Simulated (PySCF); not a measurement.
Job file and geometry (Å, from GFN2-xTB) of an NMR shielding run on SMILES C(=C/C[O+]([BH3-])CF)/C(=O)[O-], [C5H9BFO3]-, PySCF, GIAO PBE0/pcSseg-1 NMR shielding, non-relativistic, gas phase; density fitting, a coarse starting grid and PySCF grid level 2 are the driver's defaults:

```
$ OMP_NUM_THREADS=1 python probes_run.py task.json out

{"job": {"kind": "nmr", "xc": "PBE0", "basis": "pcSseg-1"}, "charge": -1, "multiplicity": 1}
B     -2.085017    -1.062898    -1.172024
O     -1.098700    -0.015853    -0.406258
C     -1.158512    -0.044653     0.985136
F     -1.515036     1.217515     1.420136
C      0.255279    -0.001344    -0.918476
C      0.991330     1.222950    -0.468237
C      1.903646     1.209849     0.493635
C      2.431571    -0.065123     1.202471
O      1.583054    -0.783619     1.763828
O      3.652092    -0.216267     1.114320
H     -2.032834    -0.743254    -2.318692
H     -3.159738    -0.870476    -0.695671
H     -1.671347    -2.164692    -0.972253
H     -0.177707    -0.296439     1.446140
H     -1.958679    -0.714523     1.310046
H      0.140947    -0.021666    -2.004102
H      0.771640    -0.906942    -0.585709
H      0.701994     2.143062    -0.970335
H      2.416214     2.123624     0.768580
```

**Question.** What does the program print?

**Answer.** 
```
coarse grid: 16440 points
cycle   1  E = -545.3054468311  dE =  1.434e+00  |g| = 1.188e+00  |ddm| = 3.805e+00
cycle   2  E = -544.6737504939  dE =  6.317e-01  |g| = 2.134e+00  |ddm| = 2.989e+00
cycle   3  E = -545.5475080579  dE = -8.738e-01  |g| = 3.454e-01  |ddm| = 2.345e+00
cycle   4  E = -545.5722078305  dE = -2.470e-02  |g| = 1.446e-01  |ddm| = 3.993e-01
cycle   5  E = -545.5744856329  dE = -2.278e-03  |g| = 8.860e-02  |ddm| = 1.558e-01
cycle   6  E = -545.5760084629  dE = -1.523e-03  |g| = 1.429e-02  |ddm| = 7.348e-02
cycle   7  E = -545.5760436463  dE = -3.518e-05  |g| = 5.175e-03  |ddm| = 1.243e-02
cycle   8  E = -545.5760486565  dE = -5.010e-06  |g| = 9.387e-04  |ddm| = 4.226e-03
final grid: 160824 points
cycle   9  E = -545.6743707952  dE = -5.269e-05  |g| = 1.627e-02  |ddm| = 3.408e-02
cycle  10  E = -545.6743042595  dE =  6.654e-05  |g| = 2.541e-02  |ddm| = 2.574e-02
cycle  11  E = -545.6744180660  dE = -1.138e-04  |g| = 2.023e-03  |ddm| = 1.656e-02
cycle  12  E = -545.6744188724  dE = -8.065e-07  |g| = 6.361e-04  |ddm| = 1.783e-03
cycle  13  E = -545.6744189312  dE = -5.882e-08  |g| = 2.837e-04  |ddm| = 6.158e-04
cycle  14  E = -545.6744189452  dE = -1.398e-08  |g| = 9.880e-05  |ddm| = 2.653e-04
cycle  15  E = -545.6744189470  dE = -1.751e-09  |g| = 1.948e-05  |ddm| = 8.183e-05
cycle  16  E = -545.6744189470  dE = -7.935e-11  |g| = 7.337e-06  |ddm| = 1.887e-05
converged SCF energy = -545.6744189470

GIAO shielding tensors (ppm)
atom      isotropic    diamagn.    paramagn.     s11        s22        s33       span
  0 B      103.827     187.005     -83.178     71.549     86.870    153.063     81.513
  1 O      260.385     400.616    -140.231    212.434    252.424    316.297    103.863
  2 C       72.725     244.503    -171.778     54.743     69.576     93.856     39.113
  3 F      344.539     474.023    -129.484    234.912    328.687    470.017    235.105
  4 C      107.028     248.995    -141.967     70.995     91.308    158.780     87.786
  5 C       69.770     257.202    -187.432    -34.917     84.792    159.434    194.351
  6 C       25.786     256.839    -231.053    -95.423     32.053    140.729    236.153
  7 C       17.785     243.384    -225.600    -76.708     64.624     65.438    142.146
  8 O      -22.411     408.964    -431.375   -236.784    -47.350    216.901    453.685
  9 O      -40.212     402.784    -442.996   -274.646    -99.249    253.259    527.905
 10 H       28.957      30.829      -1.872     26.130     26.300     34.442      8.312
 11 H       28.803      30.782      -1.980     25.882     26.213     34.312      8.430
 12 H       28.698      30.678      -1.980     25.350     26.469     34.275      8.925
 13 H       21.261      27.391      -6.131     15.290     19.014     29.478     14.189
 14 H       26.395      30.203      -3.808     22.535     27.829     28.820      6.285
 15 H       27.625      31.762      -4.137     22.829     28.482     31.563      8.734
 16 H       26.310      32.339      -6.028     23.136     26.066     29.729      6.594
 17 H       26.396      32.525      -6.129     23.694     26.887     28.607      4.914
 18 H       24.969      30.851      -5.881     21.515     25.053     28.340      6.824
```

Size and cost of the density-fitted run: 215 basis functions, 2.1 min wall time on 1 thread of an Intel Xeon, shared host; peak memory 1 GiB.
